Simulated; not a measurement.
The seaborgium ion Sg2+, configuration [Rn] 5f14 6d4 (not the ground configuration). Method: scalar-relativistic Kohn-Sham, LDA (Slater exchange, Perdew-Zunger correlation), spin-polarised, spherical densities, finite nucleus; open shells are filled with parallel spins first (spin-orbit coupling, left out, can overturn this in heavy ions); Fermi nuclear charge, rms radius 5.97 fm (estimated from 0.836 A^(1/3) + 0.57 fm); computed with a radial shooting solver on a logarithmic mesh with Libxc functionals.

Normalised radial functions P(r) = r R(r), r in bohr:

r,6p up,5f up,6d down
0.000745,0.0027,0.0000,0.0000
0.0008673,0.0034,0.0000,0.0000
0.00101,0.0044,0.0000,0.0000
0.001175,0.0055,0.0000,0.0000
0.001379,0.0070,0.0000,0.0000
0.001606,0.0088,0.0000,0.0001
0.00187,0.0111,0.0000,0.0001
0.002176,0.0140,0.0000,0.0001
0.002534,0.0176,0.0000,0.0002
0.00295,0.0220,0.0000,0.0003
0.003434,0.0275,0.0000,0.0004
0.003998,0.0343,0.0000,0.0006
0.004654,0.0425,0.0000,0.0009
0.005418,0.0525,0.0000,0.0014
0.006307,0.0643,0.0001,0.0020
0.007342,0.0783,0.0001,0.0029
0.008616,0.0952,0.0002,0.0044
0.01003,0.1133,0.0004,0.0063
0.01168,0.1330,0.0007,0.0091
0.01359,0.1533,0.0011,0.0131
0.01583,0.1727,0.0019,0.0185
0.01842,0.1892,0.0032,0.0260
0.02145,0.1998,0.0053,0.0359
0.02497,0.2008,0.0088,0.0487
0.02907,0.1882,0.0144,0.0649
0.03384,0.1579,0.0232,0.0843
0.0394,0.1074,0.0367,0.1065
0.04586,0.0366,0.0570,0.1299
0.05339,-0.0498,0.0866,0.1517
0.06266,-0.1462,0.1310,0.1680
0.07294,-0.2251,0.1883,0.1714
0.08492,-0.2699,0.2619,0.1565
0.09886,-0.2594,0.3504,0.1184
0.1151,-0.1810,0.4484,0.0553
0.134,-0.0396,0.5444,-0.0278
0.156,0.1361,0.6205,-0.1180
0.1816,0.2946,0.6532,-0.1947
0.2114,0.3749,0.6184,-0.2332
0.2461,0.3294,0.4968,-0.2130
0.2865,0.1497,0.2824,-0.1267
0.3335,-0.1184,-0.0119,0.0126
0.3883,-0.3820,-0.3520,0.1704
0.4556,-0.5363,-0.7034,0.3038
0.5304,-0.4866,-0.9735,0.3520
0.6175,-0.2397,-1.1383,0.2980
0.7189,0.1364,-1.1816,0.1469
0.8369,0.5318,-1.1150,-0.0695
0.9743,0.8412,-0.9696,-0.3059
1.134,1.0006,-0.7835,-0.5176
1.32,0.9995,-0.5912,-0.6721
1.537,0.8721,-0.4171,-0.7536
1.789,0.6750,-0.2748,-0.7619
2.083,0.4652,-0.1682,-0.7084
2.425,0.2843,-0.0948,-0.6107
2.846,0.1470,-0.0467,-0.4823
3.313,0.0676,-0.0213,-0.3555
3.857,0.0263,-0.0085,-0.2401
4.49,0.0084,-0.0029,-0.1464
5.227,0.0022,-0.0008,-0.0793
6.086,0.0004,-0.0002,-0.0373
7.085,0.0001,0.0000,-0.0149

6p up: eigenvalue -57.513 eV, 4 radial nodes at r = 0.0490, 0.139, 0.313, 0.683 bohr, <r> = 1.37 bohr, 90 % of the charge inside 1.98 bohr. 5f up: eigenvalue -46.272 eV, 1 radial node at r = 0.332 bohr, <r> = 0.865 bohr, 90 % of the charge inside 1.34 bohr. 6d down (empty): eigenvalue -17.873 eV, 3 radial nodes at r = 0.128, 0.329, 0.799 bohr, <r> = 2.10 bohr, 90 % of the charge inside 3.20 bohr.

Time and hardware: the calculation behind this took 0.37 s (wall time) on one thread (processor not recorded).
